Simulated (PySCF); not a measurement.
## 29Si chemical shifts

Non-relativistic Hamiltonian, equivalent nuclei averaged, a single conformation, in vacuum. Shieldings: GIAO PBE0/pcSseg-1; structure optimised with GFN2-xTB; PySCF.

Shieldings were converted by a linear fit to measured shifts: 29Si (scatter 8.9 ppm rms, 25.8 ppm with the 6 outliers that the fit left out vs TMS, solution or neat liquid). Occasional misses reach two or three times the rms, and more in compound classes unlike the fitted ones.

(1) Give the 29Si shifts of `[SiH3][SiH2]C1C=C1`, `C=C[C@@H](O[SiH3])O[SiH2]C#N`, `Cc1nnc([Si](C)(C)C)s1`, `O[SiH]1O[SiH2]O[SiH2]O1`.

(2) Match the shifts -19.3, -29.8, -61.9, -71.0 ppm to `FC(F)(F)C(F)([SiH3])[SiH3]`, `CCO[Si@H](N)CC`, `[SiH3]c1oc2ccccc2p1`, `FCC[C@@]1(CF)CN[SiH2]N1`.

Results:

(1) 
| compound | environment | δ (ppm) |
| --- | --- | --- |
| [SiH3:1][SiH2:2][CH:3]1[CH:4]=[CH:5]1 | Si2: silicon bonded to C, Si, 2 H | -62.7 |
| [SiH3:1][SiH2:2][CH:3]1[CH:4]=[CH:5]1 | Si1: silicon bonded to Si, 3 H | -108.0 |
| [CH2:1]=[CH:2][C@@H:3]([O:4][SiH3:5])[O:6][SiH2:7][C:8]#[N:9] | Si5: silicon bonded to O, 3 H | -41.0 |
| [CH2:1]=[CH:2][C@@H:3]([O:4][SiH3:5])[O:6][SiH2:7][C:8]#[N:9] | Si7: silicon bonded to C, O, 2 H | -59.7 |
| Cc1nnc([Si](C)(C)C)s1 | silicon bonded to 4 C | -11.7 |
| [OH:1][SiH:2]1[O:3][SiH2:4][O:5][SiH2:6][O:7]1 | Si4/6: silicon bonded to 2 O, 2 H, in a 6-membered ring (×2) | -38.2 |
| [OH:1][SiH:2]1[O:3][SiH2:4][O:5][SiH2:6][O:7]1 | Si2: silicon bonded to 3 O, H, in a 6-membered ring | -64.8 |

(2) -19.3: CCO[Si@H](N)CC (silicon bonded to C, N, O, H); -29.8: FCC[C@@]1(CF)CN[SiH2]N1 (silicon bonded to 2 N, 2 H, in a 5-membered ring); -61.9: FC(F)(F)C(F)([SiH3])[SiH3] (silicon bonded to C, 3 H); -71.0: [SiH3]c1oc2ccccc2p1 (silicon bonded to C, 3 H).

Time and hardware: 8 timed runs behind this (PBE0/pcSseg-1 NMR shielding; inputs of 13 to 22 atoms) took 18 to 84 s of wall time each (median 48 s), on one thread of various Arm Neoverse and Intel Xeon processors (where recorded). Some hosts were shared with other jobs.
